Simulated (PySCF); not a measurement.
CH5N2S (SMILES NC([NH3+])=S), charge +1, singlet, geometry from GFN2-xTB.

The PySCF input:
```python
from pyscf import gto, scf, mp

mol = gto.M(
    atom='''
N     1.13272355   -1.07190807   -0.25474547
C     0.11655556   -0.23660274   -0.05111200
N    -1.24763856   -0.93480136   -0.13643960
S     0.10764279    1.34012233    0.26005663
H     1.04219021   -2.05795163   -0.44565705
H     2.06805560   -0.69319618   -0.21595456
H    -1.95790376   -0.20395163    0.03487192
H    -1.35329073   -1.67200907    0.57652211
H    -1.41626422   -1.34826633   -1.06572110
''',
    basis='sto-3g',
    charge=1,
    verbose=4,
)

mf = scf.RHF(mol)
mf.kernel()

pt = mp.MP2(mf)
pt.kernel()
print('E(MP2) = %.10f' % pt.e_tot)
```

Problem. What total energy does MP2/STO-3G (PySCF) give?

Solution. -1081.922946 Ry

Problem. Give the SCF-reference HOMO energy at the level MP2/STO-3G.

Solution. -11.97 eV

Problem. What SCF-reference Mulliken (on the basis functions themselves) charges in atom order does MP2/STO-3G give?

Solution. N1 -0.41, C2 0.13, N3 -0.36, S4 0.15, H5 0.25, H6 0.28, H7 0.33, H8 0.32, H9 0.32

Problem. What nuclear repulsion energy does MP2/STO-3G give?

Solution. 165.9787 Eh

Problem. Give the number of basis functions at the level MP2/STO-3G.

Solution. 29
